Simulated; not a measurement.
Species: Bk3+. Configuration: [Rn] 5f8 (the NIST ground configuration).

All-electron calculation, scalar-relativistic Kohn-Sham, AM05, spin-polarised, spherical densities, finite nucleus; open shells are filled with parallel spins first (spin-orbit coupling, left out, can overturn this in heavy ions); Fermi nuclear charge, rms radius 5.82 fm (estimated from 0.836 A^(1/3) + 0.57 fm). Program: a radial shooting solver on a logarithmic mesh with Libxc functionals.

Energy parts (eV):
| part | energy |
|---|---|
| total | -871635.61 |
| kinetic | 1047941.44 |
| electron-nucleus | -2225319.93 |
| Hartree | 319473.78 |
| exchange-correlation | -13730.90 |

Orbitals (lengths in bohr, moments of r in powers of bohr; <r^-3> diverges for s and p1/2; r(max) is where P^2 peaks; r(90%) holds 90 % of the orbital's charge):
orbital,occ.,eigenvalue (eV),<r^2>,r(90%),<r^-3>,r(max)
1s up,1,-131997.4,0.0002250,0.0235,-,0.007366
1s down,1,-131997.4,0.0002250,0.0235,-,0.007366
2s up,1,-25220.74,0.003336,0.0828,-,0.04447
2s down,1,-25220.70,0.003336,0.0828,-,0.04447
2p up,3,-20563.94,0.003070,0.0819,59630,0.03858
2p down,3,-20563.90,0.003070,0.0819,59630,0.03858
3s up,1,-6496.812,0.02138,0.201,-,0.1263
3s down,1,-6496.064,0.02138,0.201,-,0.1263
3p up,3,-5219.866,0.02342,0.213,14770,0.1304
3p down,3,-5219.083,0.02342,0.213,14770,0.1304
3d up,5,-4197.426,0.01959,0.200,1561,0.1068
3d down,5,-4196.794,0.01959,0.200,1561,0.1068
4s up,1,-1725.923,0.09754,0.420,-,0.2804
4s down,1,-1725.385,0.09754,0.420,-,0.2804
4p up,3,-1309.462,0.1155,0.460,3996,0.3023
4p down,3,-1308.971,0.1155,0.460,3995,0.3023
4d up,5,-920.7053,0.1252,0.487,389.0,0.3048
4d down,5,-920.1605,0.1251,0.487,389.0,0.3048
4f up,7,-519.9244,0.1204,0.495,88.90,0.2616
4f down,7,-519.1453,0.1202,0.495,88.91,0.2617
5s up,1,-415.0638,0.4043,0.848,-,0.5743
5s down,1,-412.6790,0.4027,0.846,-,0.5737
5p up,3,-282.7869,0.5187,0.966,1006,0.6411
5p down,3,-279.8023,0.5163,0.963,1013,0.6399
5d up,5,-151.9675,0.7059,1.15,81.47,0.7180
5d down,5,-148.4685,0.7031,1.14,82.21,0.7160
5f up,7,-33.2360,1.589,1.82,9.592,0.8911
5f down,1,-29.7910,1.685,1.88,9.365,0.8896
6s up,1,-83.6986,1.910,1.85,-,1.204
6s down,1,-80.4464,1.946,1.88,-,1.209
6p up,3,-51.6062,2.906,2.31,166.9,1.445
6p down,3,-49.2524,3.006,2.35,158.0,1.460
6d up,0,-23.6143,6.159,3.44,7.728,1.983
6d down,0,-22.5352,6.559,3.56,6.938,2.034
7s up,0,-23.5454,10.09,4.26,-,2.769
7s down,0,-22.9686,10.46,4.34,-,2.820
7p up,0,-16.6360,16.12,5.39,28.88,3.516

The highest occupied level is 5f down at -29.791 eV. For comparison, the ionisation energy in NIST's Atomic Spectra Database is 36.0 eV (semi-empirical). In exact Kohn-Sham theory the highest level is minus the ionisation energy, but local and semilocal functionals leave it too shallow, through self-interaction and a potential that decays too fast; potentials with the right tail come closer. Spin moment in Bohr magnetons: 6. The electron density at the nucleus is 1.051e+07 e/bohr^3 (large components only). The density falls to 0.001 e/bohr^3 at r = 3.39 bohr.

The run behind this took 0.39 s (wall time) on one thread (processor not recorded).
